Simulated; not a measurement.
Ionisation ladder of curium, from Cm22+ to Cm43+. Each ion is in the ground configuration listed by NIST, and IE = E(next ion) - E(this ion). Calculated with a radial shooting solver on a logarithmic mesh with Libxc functionals: Dirac Kohn-Sham, relativistic LDA (MacDonald-Vosko exchange, VWN5 correlation), spin-unpolarised, spherical densities, finite nucleus; open shells fill j = l - 1/2 first; Fermi nuclear charge, rms radius 5.8153 fm.

species           configuration  IE, Delta-SCF (eV)  -e(HOMO) (eV)   HOMO  <r> HOMO (bohr)  IE, NIST (eV)    kind  error (eV)
Cm22+             [Xe] 4f14 5d6              581.18         565.77  5d5/2            0.733            580  theory        +1.2
Cm23+             [Xe] 4f14 5d5              612.25         596.65  5d5/2            0.726            611  theory        +1.2
Cm24+             [Xe] 4f14 5d4              658.73         642.59  5d3/2            0.703            657  theory        +1.7
Cm25+             [Xe] 4f14 5d3              691.27         674.94  5d3/2            0.697            689  theory        +2.3
Cm26+             [Xe] 4f14 5d2              724.16         707.66  5d3/2            0.690            723  theory        +1.2
Cm27+             [Xe] 4f14 5d1              757.41         740.73  5d3/2            0.684            755  theory        +2.4
Cm28+                 [Xe] 4f14              904.78         887.24  5p3/2            0.651            910  theory        -5.2
Cm29+    [Kr] 4d10 4f14 5s2 5p5              940.03         922.37  5p3/2            0.646            950  theory       -10.0
Cm30+    [Kr] 4d10 4f14 5s2 5p4              975.51         957.74  5p3/2            0.642            990  theory       -14.5
Cm31+    [Kr] 4d10 4f14 5s2 5p3              1011.2         993.31  5p3/2            0.638           1030  theory       -18.8
Cm32+    [Kr] 4d10 4f14 5s2 5p2              1144.0         1124.3  5p1/2            0.581           1140  theory        +4.0
Cm33+    [Kr] 4d10 4f14 5s2 5p1              1183.4         1163.7  5p1/2            0.577           1180  theory        +3.4
Cm34+        [Kr] 4d10 4f14 5s2              1297.7         1277.6  5s1/2            0.565           1300  theory        -2.3
Cm35+        [Kr] 4d10 4f14 5s1              1337.8         1317.8  5s1/2            0.561           1340  theory        -2.2
Cm36+            [Kr] 4d10 4f14              1585.1         1550.8  4f7/2            0.315           1480  theory      +105.1
Cm37+            [Kr] 4d10 4f13              1654.4         1619.6  4f7/2            0.312           1560  theory       +94.4
Cm38+            [Kr] 4d10 4f12              1724.8         1689.4  4f7/2            0.309           1650  theory       +74.8
Cm39+            [Kr] 4d10 4f11              1796.3         1760.4  4f7/2            0.306           1730  theory       +66.3
Cm40+            [Kr] 4d10 4f10              1868.8         1832.3  4f7/2            0.303           1810  theory       +58.8
Cm41+             [Kr] 4d10 4f9              1942.3         1905.4  4f7/2            0.300           1890  theory       +52.3
Cm42+             [Kr] 4d10 4f8              2017.0         1979.5  4f7/2            0.297           1980  theory       +37.0
Cm43+             [Kr] 4d10 4f7              2092.6         2054.6  4f7/2            0.295           2060  theory       +32.6

Reference values: NIST Atomic Spectra Database (exp. = measured, semi-emp. = semi-empirical, theory = theoretical value adopted there). The ionisation energy per charge of the ion left behind rises most, in proportion, at Cm28+ ([Xe] 4f14), from 27.050 to 31.199 eV. Spin polarisation and multiplet splitting are left out, so open shells lie too high by an amount that depends on their filling.

Beside tabulated values, note that spin-unpolarised runs miss the spin-polarisation part of the exchange energy of open shells.

Cost: 23 timed runs behind this took 0.12 to 0.17 s of wall time each (median 0.14 s), on one thread (processor not recorded).
